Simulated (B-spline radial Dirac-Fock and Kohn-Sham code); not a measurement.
Atomic roentgenium: differential elastic cross section for electrons at 3.05 keV

Method: relativistic (Dirac) partial waves in the static field of the Dirac-Fock atom with Furness-McCarthy exchange, without polarisation or absorption potentials. Computed with a radial finite-basis atomic code.

The run's input, task.json:

```json
{"items": [{
  "Z": 111,
  "q": 0,
  "cfg": [[1, 0, 2], [2, 0, 2], [2, 1, 6], [3, 0, 2], [3, 1, 6], [3, 2, 10], [4, 0, 2], [4, 1, 6], [4, 2, 10], [4, 3, 14], [5, 0, 2], [5, 1, 6], [5, 2, 10], [5, 3, 14], [6, 0, 2], [6, 1, 6], [6, 2, 10], [7, 0, 1]],
  "A": 282,
  "rrms": 6.0522,
  "do": "elastic",
  "energies": [[3050.0, 0]],
  "theta": [0, 10, 20, 30, 40, 50, 60, 70, 80, 90, 100, 110, 120, 130, 140, 150, 160, 170, 180]
}]}
```

Command: `python xray2_run.py task.json out`

```csv
θ (°),dσ/dΩ (Å²/sr),Sherman function
0,56.7,0.000
10,2.73,-0.004
20,0.405,0.014
30,0.142,0.040
40,0.0631,-0.061
50,0.0371,-0.148
60,0.0294,0.030
70,0.0222,0.260
80,0.0117,0.338
90,0.00550,-0.270
100,0.0103,-0.448
110,0.0210,-0.141
120,0.0233,0.045
130,0.0116,0.256
140,0.000732,0.879
150,0.0149,-0.274
160,0.0612,-0.116
170,0.116,-0.047
180,0.140,0.000
```

Q: What integrated cross sections go with this distribution?

A: The total elastic cross section is 1.91 Å², the first transport cross section 0.296 Å² and the second, weighted with (3/2) sin²θ, 0.313 Å². The mean deflection is ⟨1 − cos θ⟩ = 0.155, and 6.5 % of the collisions scatter beyond 90°.

On this grid of angles the cross section has minima near 90°, 140°.
